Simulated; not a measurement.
All-electron atom: neutral ytterbium in [Xe] 4f14 6s2 (the NIST ground configuration). Method: Dirac Kohn-Sham, LDA (Slater exchange, Perdew-Wang correlation), spin-unpolarised, spherical densities, point nucleus; computed with a radial shooting solver on a logarithmic mesh with Libxc functionals.

X-ray form factor f0, the Fourier transform of the density (f0(0) = 70):

sin(theta)/lambda (1/angstrom),f0 (electrons)
0.05,68.781
0.1,65.959
0.15,62.652
0.2,59.219
0.25,55.732
0.3,52.285
0.4,45.906
0.5,40.472
0.6,35.905
0.8,28.708
1,23.505
1.25,19.216
1.5,16.551
2,13.051

Timing: the run behind this took 0.35 s of wall time on one thread (processor not recorded).
